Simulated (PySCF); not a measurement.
Isomers of C5H7F3O.

All values: B3LYP/def2-SVPD (PySCF) at PBE0-D3(BJ)/def2-SVP geometries, gas phase, one conformer each. Core orbitals are frozen in the response; Δα² is half the sum of the squared differences of the principal polarisabilities.

Question: Rank by vertical ionisation energy (ΔSCF), lowest first.
A. `C[C@]1(C(F)(F)F)CCO1`
B. `[CH3:1][CH2:2][C@H:3]([CH:4]=[O:5])[C:6]([F:7])([F:8])[F:9]` with C1–C2–C3–C4 -72°, C2–C3–C4–O5 3°
C. `[CH3:1][C@@H:2]1[C@H:3]([F:4])[C@@H:5]1[O:6][CH:7]([F:8])[F:9]` with C3–C5–O6–C7 -154°, C5–O6–C7–F8 -71°
D. `[F:1][CH:2]([F:3])[C@@H:4]1[CH2:5][O:6][C@H:7]([F:8])[CH2:9]1` with F1–C2–C4–C5 -64°, C2–C4–C5–O6 -102°, C4–C5–O6–C7 4°, C5–O6–C7–F8 93°, O6–C7–C9–C4 36°

Answer: A (10.05 eV), C (10.17 eV), B (10.34 eV), D (10.73 eV).

Question: Rank by HOMO energy, highest first.
A. `[F:1][CH:2]([F:3])[C@@H:4]1[CH2:5][O:6][C@H:7]([F:8])[CH2:9]1` with F1–C2–C4–C5 -64°, C2–C4–C5–O6 -102°, C4–C5–O6–C7 4°, C5–O6–C7–F8 93°, O6–C7–C9–C4 36°
B. `[F:1][CH:2]([F:3])[C@@H:4]1[CH2:5][O:6][C@@H:7]([F:8])[CH2:9]1` with F1–C2–C4–C5 60°, C2–C4–C5–O6 -140°, C4–C5–O6–C7 -7°, C5–O6–C7–F8 -88°, O6–C7–C9–C4 -38°
C. `[CH3:1][O:2][C:3]1([C:4]([F:5])([F:6])[F:7])[CH2:8][CH2:9]1` with C1–O2–C3–C4 79°
D. `[F:1][C:2]([F:3])([F:4])[C@@H:5]1[CH2:6][CH2:7][O:8][CH2:9]1` with C2–C5–C6–C7 -105°, C5–C6–C7–O8 -35°, C6–C7–O8–C9 42°, C7–O8–C9–C5 -31°

Answer: D (-7.57 eV), C (-7.86 eV), B (-8.27 eV), A (-8.40 eV).

All values together:

| SMILES | μ (D) | HOMO (eV) | LUMO (eV) | α (Å³) | Δα (Å³) | ΔSCF removal energy (eV) |
| --- | --- | --- | --- | --- | --- | --- |
| C[C@@H]1[C@H](F)[C@@H]1OC(F)F | 3.76 | -7.95 | -0.05 | 9.71 | 1.58 | 10.17 |
| C[C@]1(C(F)(F)F)CCO1 | 2.98 | -7.66 | 0.31 | 9.50 | 1.44 | 10.05 |
| FC(F)[C@@H]1CO[C@H](F)C1 | 2.58 | -8.40 | 0.15 | 9.38 | 1.20 | 10.73 |
| FC(F)[C@@H]1CO[C@@H](F)C1 | 2.08 | -8.27 | 0.24 | 9.43 | 1.61 | 10.73 |
| COC1(C(F)(F)F)CC1 | 2.40 | -7.86 | 0.40 | 9.67 | 1.49 | 10.14 |
| CC[C@H](C=O)C(F)(F)F | 1.93 | -7.83 | -1.72 | 9.76 | 1.92 | 10.34 |
| FC(F)(F)[C@@H]1CCOC1 | 1.55 | -7.57 | 0.20 | 9.42 | 1.33 | 10.07 |

Conformers: `[CH3:1][C@@H:2]1[C@H:3]([F:4])[C@@H:5]1[O:6][CH:7]([F:8])[F:9]` with C3–C5–O6–C7 -154°, C5–O6–C7–F8 -71°; `[F:1][CH:2]([F:3])[C@@H:4]1[CH2:5][O:6][C@H:7]([F:8])[CH2:9]1` with F1–C2–C4–C5 -64°, C2–C4–C5–O6 -102°, C4–C5–O6–C7 4°, C5–O6–C7–F8 93°, O6–C7–C9–C4 36°; `[F:1][CH:2]([F:3])[C@@H:4]1[CH2:5][O:6][C@@H:7]([F:8])[CH2:9]1` with F1–C2–C4–C5 60°, C2–C4–C5–O6 -140°, C4–C5–O6–C7 -7°, C5–O6–C7–F8 -88°, O6–C7–C9–C4 -38°; `[CH3:1][O:2][C:3]1([C:4]([F:5])([F:6])[F:7])[CH2:8][CH2:9]1` with C1–O2–C3–C4 79°; `[CH3:1][CH2:2][C@H:3]([CH:4]=[O:5])[C:6]([F:7])([F:8])[F:9]` with C1–C2–C3–C4 -72°, C2–C3–C4–O5 3°; `[F:1][C:2]([F:3])([F:4])[C@@H:5]1[CH2:6][CH2:7][O:8][CH2:9]1` with C2–C5–C6–C7 -105°, C5–C6–C7–O8 -35°, C6–C7–O8–C9 42°, C7–O8–C9–C5 -31°.

Q: By how much does the ΔSCF value exceed −ε(HOMO) over the species that have both?

A: By 2.22 to 2.51 eV, 2.38 eV on average, over 7 species.

Time and hardware: 7 timed runs behind this (TDDFT B3LYP/def2-SVPD; inputs of 16 atoms) took 1.8 to 4.2 min of wall time each (median 3.4 min), on one thread of Arm Neoverse V1 or Arm Neoverse V2. The hosts were shared with other jobs, which can slow a run.
